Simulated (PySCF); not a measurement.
Level of theory: delta-SCF UKS SCAN, pcX-2 on the ionised atom, pcseg-1 elsewhere, spin-free X2C (PySCF). Geometries: PBE0-D3(BJ)/def2-SVP; isolated species, one conformer each. Values against the vacuum level.

Task: Order these sites by rising C 1s binding energy.
A. C3 in `[CH3:1]/[N:2]=[CH:3]/[BH2-:4][PH3+:5]`
B. C3 in `[BH3-:1][NH2+:2][CH2:3][O:4][Si:5]([CH3:6])([CH3:7])[CH3:8]`
C. C3 in `[NH2:1][CH2:2][C@H:3]1[CH2:4][CH2:5][NH:6][SiH2:7]1`
D. C3 in `[F:1][CH:2]1[CH:3]=[CH:4]1`

Result: C (289.84 eV), A (290.54 eV), D (291.51 eV), B (293.65 eV).

The highest is bonded to O, N and 2 H, the lowest to 2 C, H and Si; the range is 3.81 eV.

Task: Order these sites by rising N 1s binding energy.
A. N1 in `[NH2:1][CH2:2][C@H:3]1[CH2:4][CH2:5][NH:6][SiH2:7]1`
B. Nitrogen in `[BH2-](/C=N/C)[PH3+]`
C. Nitrogen in `[BH3-][NH2+]CO[Si](C)(C)C`

Result: B (403.97 eV), A (404.75 eV), C (407.18 eV).

From the lowest up, the atoms are bonded to: C (double bond) and C (403.97); C and 2 H (404.75); C, 2 H and B (407.18).

1 of these hole states is spin-contaminated (⟨S²⟩ 0.86, against 0.75; counted from 0.85) and less certain.

Time and hardware: 4 timed runs behind this (inputs of 7 to 24 atoms) took 8.7 s to 3.8 min of wall time each, on one thread of Arm Neoverse N1 or Arm Neoverse V1 (where recorded). Some hosts were shared with other jobs, which can slow a run.
